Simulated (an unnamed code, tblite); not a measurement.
Cost and result up the ladder for `CCC(C)(CC(C)(C)C(=O)OC)C(=O)OC` (38 atoms). The state is a singlet with charge 0. Geometry: PBE-D4/def2-SVP.

The unnamed code on 2 threads of AMD EPYC 7R13 on a shared host and a share (18 GiB) of an NVIDIA H100 80GB HBM3; xTB runs through tblite. Times are rough, summed over both states, and most runs start from the orbitals of an earlier one. PBE0-D4/def2-TZVP serves as the yardstick here, not as an exact answer. The other state is a doublet.

The xTB rows come from tblite. Single mean-field runs in def2-TZVP are fitted with def2-universal-jkfit. HOMO above LUMO, or a gap near zero within one spin, warns that the state may not be the lowest or that an electron is smeared out.

Raw xTB energies of ions are shifted by several eV.

```json
{"level": "GFN2-xTB", "functions": "86"}
{"level": "GFN1-xTB", "functions": "108"}
{"level": "PBE-D4/def2-TZVP (with forces)", "functions": "628", "wall time": "11 s"}
{"level": "PBE0-D4/def2-TZVP", "functions": "628", "wall time": "12 s"}
{"level": "B97M-V/def2-TZVP", "functions": "628", "wall time": "18 s"}
```

**Question.** Estimate what each level gives for the vertical IE (eV).

**Answer.** 
```tsv
level	vertical IE (eV)	difference from PBE0-D4/def2-TZVP (eV)	remarks
GFN2-xTB	13.17	3.91	–
GFN1-xTB	14.49	5.23	–
PBE-D4/def2-TZVP (with forces)	8.53	-0.73	gap within one spin near zero (+1 doublet)
PBE0-D4/def2-TZVP	9.26	0.00	–
B97M-V/def2-TZVP	8.84	-0.42	gap within one spin near zero (+1 doublet)
```
